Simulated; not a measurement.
Species: Se I. Configuration: [Ar] 3d9 4s2 4p5 (not the ground configuration).

All-electron calculation, scalar-relativistic Kohn-Sham, PW91, spin-polarised, spherical densities, point nucleus; open shells are filled with parallel spins first. Program: a radial shooting solver on a logarithmic mesh with Libxc functionals.

Energy parts (eV):
part                       energy
total                  -66085.689
kinetic                 67437.623
electron-nucleus      -158970.839
Hartree                 27835.134
exchange-correlation    -2387.607

Orbitals (lengths in bohr, moments of r in powers of bohr; r(max) is where P^2 peaks; r(90%) holds 90 % of the orbital's charge):
orbital,occ.,eigenvalue (eV),<r^4>,r(max),r(90%)
1s up,1,-12521.36,0.00001763,0.02880,0.0788
1s down,1,-12521.29,0.00001763,0.02880,0.0788
2s up,1,-1623.528,0.003547,0.1645,0.303
2s down,1,-1622.504,0.003542,0.1645,0.303
2p up,3,-1429.933,0.002581,0.1317,0.279
2p down,3,-1429.131,0.002576,0.1317,0.279
3s up,1,-226.3313,0.2204,0.5003,0.847
3s down,1,-224.7170,0.2213,0.5005,0.848
3p up,3,-165.6256,0.2667,0.4975,0.889
3p down,3,-164.0195,0.2682,0.4979,0.890
3d up,5,-65.5147,0.4538,0.4462,1.000
3d down,4,-63.8540,0.4611,0.4471,1.00
4s up,1,-20.0372,18.13,1.453,2.54
4s down,1,-19.0689,18.72,1.456,2.56
4p up,3,-8.2261,51.19,1.697,3.27
4p down,2,-7.3877,56.82,1.708,3.35

The highest occupied level is 4p down at -7.388 eV. The density falls to 0.001 e/bohr^3 at r = 4.19 bohr.

The calculation behind this needed 0.29 s (wall time) on one thread (processor not recorded).
